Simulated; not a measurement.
C2H9ClSi2 can be A, `[SiH3]CC([SiH3])Cl`, or B, `C[Si](C)([SiH3])Cl`.

Program: an electronic-structure code. Geometries: PBE0-D4/def2-TZVP. ΔE: electronic, gas phase. CBS: MP2 limit from def2 TZ/QZ plus the TZ coupled-cluster correction, frozen cores. Functionals use def2-TZVPP. B3LYP here is the variant with VWN-RPA as its local correlation; programs differ in this. One conformer a species, not always the lowest.

Q: Which isomer does CCSD(T)/CBS put lower? Give the gap. (An estimate is asked.)

A: The calculation gave: B, by 55.1 kcal/mol.

Q: Give E(B) − E(A) in kcal/mol with PBE0-D4, r2SCAN-D4, CCSD/def2-TZVPP, B3LYP, HF/def2-TZVPP, B2PLYP, B3LYP-D4. (An estimate is asked.)

A: the program gave: PBE0-D4 -57.4, r2SCAN-D4 -57.9, CCSD/def2-TZVPP -54.7, B3LYP -55.8, HF/def2-TZVPP -55.4, B2PLYP -55.4, B3LYP-D4 -55.3. None reverses the order clearly.

Largest T1 diagnostic: 0.011.

From PBE to PBE0 (25 % exact exchange), in def2-TZVPP and without D4, E(B) − E(A) moves by −0.8 kcal/mol.

Wall-clock times of runs on species here (14 atoms): PBE0-D4/def2-TZVPP single point (2 runs), 1.8 to 3.7 s each; PBE0-D4/def2-TZVP relaxation (2 runs), 18 to 20 s each. They ran on one NVIDIA H100 GPU, with 2 threads of AMD EPYC 7R13. The hosts and some GPUs were shared, and the program was a development build.
